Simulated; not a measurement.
A set of 12 reactions (bond dissociation), with CCSD(T)/CBS values in kJ/mol:

| reaction | ΔE |
| --- | --- |
| `C=C[SiH](S)Cl` → `[SH]`• + `C=C[SiH]Cl`• | 395.8 |
| `O[SiH]([SiH3])[SiH3]` → H• + `O[Si]([SiH3])[SiH3]`• | 382.2 |
| `[CH3][Sn]([OH])([OH])[Cl]` → `[OH]`• + `[CH3][Sn]([OH])[Cl]`• | 408.5 |
| `O[SiH2][SiH](O)O` → `[OH]`• + `O[SiH](O)[SiH2]`• | 517.6 |
| `[Cl][GaH][CH2][GeH3]` → `[CH2][GeH3]`• + `[Cl][GaH]`• | 352.2 |
| `CC[SiH](F)S` → `[SH]`• + `CC[SiH]F`• | 412.4 |
| `CCOC[SiH3]` → `[CH2][SiH3]`• + `CC[O]`• | 354.1 |
| `O[SiH]([SiH3])[SiH3]` → `[OH]`• + `[SiH3][SiH][SiH3]`• | 496.8 |
| `O[SiH2][SiH](O)O` → H• + `O[SiH][SiH](O)O`• | 397.3 |
| `C[SiH](Cl)[SiH2]F` → `C[SiH]Cl`• + `F[SiH2]`• | 338.9 |
| `F[SiH](S)[O][GeH3]` → `[O][GeH3]`• + `F[SiH]S`• | 587.5 |
| `COC[SiH2]C` → `[CH2]OC`• + `C[SiH2]`• | 345.1 |

Calculated with an electronic-structure code (gas phase, PBE0-D4/def2-TZVP geometries, no zero-point term in ΔE). CCSD(T)/CBS adds triple-zeta CCSD(T) − MP2 to the extrapolated MP2 energy (def2 sets, frozen cores). This one scheme is used for every species, atoms too. DFT in def2-TZVPP. B3LYP here is the variant with VWN-RPA as its local correlation; programs differ in this. Open shells (•) are unrestricted, without spin–orbit coupling. def2 core potentials past Kr. For Ga, Ge, Sn outer-core shells are correlated without core-valence functions, so the limit isn't a true one: a few kJ/mol of doubt a bond, and 10 to 20 or more in all where bonds break to atoms. Scalar relativity is left out up to krypton. Each species was taken in one conformer, which may not be the lowest.

**Question.** Give the mean, mean absolute and largest difference (level minus CCSD(T)/CBS, kJ/mol) for: PBE-D4, r2SCAN-D4, B3LYP-D4, ωB97X-V, B2PLYP, PBE, r2SCAN, PBE0, HF/def2-TZVPP, MP2/def2-TZVPP, CCSD/def2-TZVPP, HF/def2-QZVPP, MP2/def2-QZVPP, CCSD/CBS(def2). (An estimate is asked.)

**Answer.** Computed: 
```json
{"level": "PBE-D4", "mean": "-24.4", "mean absolute": "24.4", "largest": "-50.3"}
{"level": "r2SCAN-D4", "mean": "-32.0", "mean absolute": "32.0", "largest": "-45.6"}
{"level": "B3LYP-D4", "mean": "-26.7", "mean absolute": "26.7", "largest": "-43.5"}
{"level": "ωB97X-V", "mean": "-6.6", "mean absolute": "6.9", "largest": "-17.9"}
{"level": "B2PLYP", "mean": "-21.8", "mean absolute": "21.8", "largest": "-34.0"}
{"level": "PBE", "mean": "-31.4", "mean absolute": "31.4", "largest": "-60.3"}
{"level": "r2SCAN", "mean": "-34.0", "mean absolute": "34.0", "largest": "-48.7"}
{"level": "PBE0", "mean": "-30.3", "mean absolute": "30.3", "largest": "-48.7"}
{"level": "HF/def2-TZVPP", "mean": "-125.5", "mean absolute": "125.5", "largest": "-172.5"}
{"level": "MP2/def2-TZVPP", "mean": "7.3", "mean absolute": "14.0", "largest": "28.6"}
{"level": "CCSD/def2-TZVPP", "mean": "-21.1", "mean absolute": "21.1", "largest": "-28.0"}
{"level": "HF/def2-QZVPP", "mean": "-125.8", "mean absolute": "125.8", "largest": "-172.5"}
{"level": "MP2/def2-QZVPP", "mean": "14.6", "mean absolute": "19.3", "largest": "35.3"}
{"level": "CCSD/CBS(def2)", "mean": "-8.2", "mean absolute": "8.3", "largest": "-14.7"}
```

The largest T1 diagnostic in the set is 0.026, for `C=C[SiH]Cl`• (customary mark 0.045).

CCSD(T)/CBS is a level of theory with its own doubt, and the functionals carry their triple-zeta basis error, so these figures describe this set and don't rank the functionals.

Wall-clock times of runs on species here (2 to 15 atoms): PBE-D4/def2-TZVPP single point (29 runs), 0.61 to 9 s each on 2 to 4 threads; B3LYP-D4/def2-TZVPP single point (29 runs), 0.36 to 13 s each on 2 to 4 threads; CCSD(T)/def2-QZVPP single point (3 runs), 2.7 to 12 s each on 2 threads, plus one NVIDIA H100 GPU for one of the runs; wB97X-V/def2-TZVPP single point (29 runs), 0.86 to 26 s each on 2 to 4 threads; PBE0-D4/def2-TZVP relaxation (29 runs), 1.4 to 92 s each on 2 to 4 threads, plus one NVIDIA H100 GPU for one of the runs; PBE0-D4/def2-TZVP vibrational analysis (28 runs), 2.7 s to 5 min each on 2 to 4 threads. They ran on various AMD EPYC, Arm Neoverse and Intel Xeon processors (where recorded). Some hosts and some GPUs were shared, and the program was a development build.
